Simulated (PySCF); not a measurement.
**Steps of a relaxation of [Gd(Cp)2]+**

[Gd(Cp)2]+ (singlet in the valence; each metal's 4f electrons, 7 of them, lie in its core potential, out of spins and levels). PySCF 2.14.0, RKS r2SCAN, Gd lcecp-1-SVP with ECP53, C def2-SVP, H def2-SVP; non-relativistic Hamiltonian with scalar-relativistic core potentials where named; density fitting; no spin-orbit coupling. Origin of the start: displaced along the imaginary mode. Columns: position (Å) and force (eV/Å). Energies are counted from the last step; some of the 17 steps are shown. Forces carry noise of the integration grid, about 0.01 to 0.03 eV/Å.

Run from Python with OMP_NUM_THREADS=4. Where DIIS fails, smearing, a level shift and second-order steps follow.
It took 6.6 min on 4 threads of Arm Neoverse V2 (shared host), from the converged density of the start.

```xyz
21
step 0  E = 0.301 eV
Gd    0.0838   -0.0708    0.0000     0.16   -0.13    0.00
C    -0.1014    1.2969    2.2932     0.15   -0.08   -0.05
C    -1.2534    0.4600    2.2608     0.04   -0.13   -0.05
C    -0.8133   -0.8941    2.3761     0.02    0.10   -0.05
C     0.6103   -0.8939    2.4798    -0.13    0.05   -0.04
C     1.0503    0.4599    2.4285    -0.15    0.11   -0.05
H    -0.1054    2.3918    2.2861     0.02   -0.07    0.00
H    -2.2954    0.8006    2.2259     0.13   -0.06    0.00
H    -1.4591   -1.7741    2.4405    -0.01    0.00    0.00
H     1.2484   -1.7743    2.6334    -0.10    0.12   -0.02
H     2.0850    0.8008    2.5380    -0.05    0.01    0.00
C    -0.1014   -1.1253   -2.4422    -0.17    0.10    0.05
C    -1.2533   -0.2886   -2.3068     0.12   -0.09    0.05
C    -0.8134    1.0657   -2.2556     0.11   -0.03    0.05
C     0.6105    1.0655   -2.3592    -0.05   -0.07    0.05
C     1.0502   -0.2885   -2.4745    -0.07    0.15    0.04
H    -0.1054   -2.2141   -2.5635    -0.03    0.07    0.00
H    -2.2955   -0.6225   -2.3116     0.05    0.00    0.00
H    -1.4589    1.9520   -2.2161     0.10   -0.12    0.00
H     1.2482    1.9522   -2.4091     0.00    0.00    0.00
H     2.0851   -0.6227   -2.6237    -0.13    0.06    0.01
```

```xyz
21
step 5  E = 0.175 eV
Gd    0.3113   -0.2610   -0.0006     0.54   -0.43    0.02
C    -0.0985    1.2889    2.0602     0.08    0.01    0.16
C    -1.2399    0.4418    1.9687    -0.04   -0.08    0.32
C    -0.8200   -0.8867    2.2724    -0.10    0.12   -0.06
C     0.5835   -0.8658    2.5041    -0.10    0.03    0.33
C     1.0257    0.4813    2.3991    -0.14    0.16    0.01
H    -0.1005    2.3767    1.9698     0.00    0.04   -0.06
H    -2.2691    0.7690    1.8035     0.01   -0.01   -0.04
H    -1.4707   -1.7606    2.3490    -0.02   -0.05   -0.04
H     1.2014   -1.7241    2.7795     0.01   -0.02    0.05
H     2.0421    0.8406    2.5784     0.03    0.01    0.00
C    -0.1299   -1.1032   -2.4233    -0.18    0.09   -0.09
C    -1.2497   -0.2866   -2.0935     0.01   -0.05   -0.11
C    -0.7938    1.0559   -1.9575     0.05    0.06   -0.34
C     0.6045    1.0693   -2.2357    -0.10    0.05    0.06
C     1.0183   -0.2670   -2.4941    -0.07    0.10   -0.29
H    -0.1573   -2.1767   -2.6250     0.00   -0.03   -0.01
H    -2.2877   -0.6185   -2.0314    -0.04   -0.02    0.06
H    -1.4223    1.9325   -1.7836     0.01   -0.01    0.04
H     1.2388    1.9569   -2.2821     0.03    0.04    0.05
H     2.0297   -0.5859   -2.7577     0.03    0.00   -0.05
```

```xyz
21
step 11  E = 0.013 eV
Gd    0.5942   -0.4955   -0.0002    -0.03    0.03    0.01
C    -0.0760    1.2654    1.8042    -0.01    0.02    0.02
C    -1.2013    0.4052    1.6709    -0.02    0.01    0.01
C    -0.8360   -0.8740    2.1599     0.04   -0.07    0.06
C     0.5167   -0.8078    2.5993     0.01   -0.02    0.13
C     0.9800    0.5188    2.3886     0.08   -0.06    0.07
H    -0.0464    2.3273    1.5674    -0.03    0.13   -0.05
H    -2.1864    0.6878    1.3051    -0.10    0.05   -0.06
H    -1.4914   -1.7448    2.2303    -0.03   -0.03    0.01
H     1.0772   -1.6158    3.0703     0.05   -0.07    0.07
H     1.9655    0.9072    2.6571     0.02    0.00    0.03
C    -0.1805   -1.0605   -2.4396     0.07   -0.07   -0.09
C    -1.2279   -0.2993   -1.8559    -0.02    0.01   -0.02
C    -0.7488    1.0240   -1.6524     0.01    0.00   -0.02
C     0.5978    1.0755   -2.0940     0.04   -0.02   -0.05
C     0.9517   -0.2153   -2.5799     0.02   -0.01   -0.12
H    -0.2477   -2.1045   -2.7548     0.00   -0.02   -0.03
H    -2.2399   -0.6525   -1.6666    -0.14   -0.02    0.05
H    -1.3253    1.8636   -1.2691    -0.07    0.08    0.06
H     1.2343    1.9618   -2.1094     0.03    0.06    0.00
H     1.9061   -0.4898   -3.0312     0.07   -0.02   -0.06
```

Q: Where does the relaxation end?

A: It converges at step 16 in C1:
```xyz
21
step 16  E = 0
Gd    0.5856   -0.4871    0.0001
C    -0.0744    1.2640    1.8211
C    -1.2004    0.4014    1.6870
C    -0.8344   -0.8778    2.1861
C     0.5161   -0.8085    2.6345
C     0.9817    0.5167    2.4142
H    -0.0501    2.3283    1.5758
H    -2.1861    0.6866    1.3140
H    -1.4931   -1.7470    2.2627
H     1.0738   -1.6129    3.1210
H     1.9645    0.9064    2.6935
C    -0.1785   -1.0617   -2.4677
C    -1.2264   -0.3014   -1.8744
C    -0.7444    1.0228   -1.6682
C     0.6024    1.0747   -2.1185
C     0.9530   -0.2147   -2.6141
H    -0.2482   -2.1023   -2.7965
H    -2.2429   -0.6506   -1.6775
H    -1.3224    1.8620   -1.2761
H     1.2370    1.9646   -2.1356
H     1.9030   -0.4868   -3.0814
```

Q: How did the contacts change?

A: 
```csv
contact,start (Å),end (Å)
Gd1–C5 (Cp),2.665,2.655
Gd1–C16 (Cp),2.665,2.654
Gd1–C2 (Cp),2.677,2.611
Gd1–C13 (Cp),2.675,2.614
```


No frequency check is given that shows the relaxed geometry to be a minimum. An lcecp potential fixes the number of 4f electrons, so in runs with it no electron can move into or out of that shell.
